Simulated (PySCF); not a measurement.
Species: [WBr(CO)5]-, C5BrO5W (charge -1 and singlet state).
Structure used (PBE0-D3(BJ)/def2-SVP), in Å, numbered top down from 1:
```xyz
12
C5BrO5W angstrom
W      0.0100   -0.0057    0.1732
Br     0.0088   -0.0311    2.9008
C      0.0085    0.0023   -1.7992
O      0.0077    0.0034   -2.9646
C      2.0675    0.0015    0.2025
O      3.2180    0.0046    0.1958
C     -2.0471   -0.0141    0.2050
O     -3.1975   -0.0185    0.2006
C      0.0025    2.0506    0.2356
O     -0.0010    3.2006    0.2596
C      0.0176   -2.0631    0.2155
O      0.0205   -3.2133    0.2259
```

Method used: PySCF, PBE0-D3(BJ)/def2-SVP geometry optimisation, gas phase, def2 core potentials past Kr.

Question: Which atoms are bound to W1, and at what distances?

Answer: 6 atoms: C3 1.972 Å, C9 2.057 Å, C7 2.057 Å, C5 2.058 Å, C11 2.058 Å, Br2 2.728 Å. The nearest atom not counted as bound is O4, at 3.14 Å.

Question: List the angles at W1.

Answer: 
```
     angle  degrees  distance of the outer atoms (Å)
 Br2–W1–C3    179.7                             4.70
  C5–W1–C7    178.3                             4.11
 C9–W1–C11    177.1                             4.11
  C3–W1–C9     91.5                             2.89
 C3–W1–C11     91.4                             2.89
  C3–W1–C5     90.9                             2.87
  C3–W1–C7     90.8                             2.87
  C7–W1–C9     90.0                             2.91
  C5–W1–C9     90.0                             2.91
 C5–W1–C11     90.0                             2.91
 C7–W1–C11     90.0                             2.91
 Br2–W1–C5     89.2                             3.39
 Br2–W1–C7     89.1                             3.39
 Br2–W1–C9     88.8                             3.38
Br2–W1–C11     88.3                             3.37
```

Question: What is the shape at W1?

Answer: Octahedral: the three widest angles are 179.7°, 178.3° and 177.1°, the others run from 88.3° to 91.5°. The W–C distances aren't all alike: 1.972 to 2.058 Å.

Question: What are the other bond lengths?

Answer: C3–O4 1.165 Å; C5–O6 and 3 like bonds 1.150 Å.

Question: Give some angles away from the centre.

Answer: W1–C3–O4 179.8°, W1–C5–O6 178.8°.

Question: What are the rotational constants (commonest isotopes, rigid rotor)?

Answer: A = 586.8, B = 432.4, C = 432.3 MHz: a prolate symmetric top.

Point group: C4v (every atom within 0.08 Å of its image). Charge -1, singlet. No PBE0-D3(BJ)/def2-SVP frequencies stand behind this structure, so it isn't proved a minimum.

Time: 5.6 min wall; peak memory 1.1 GiB. Hardware: Arm Neoverse V1, one thread, shared host with 32 logical CPUs at a one-minute load of 28. That covers the optimisation of the geometry.
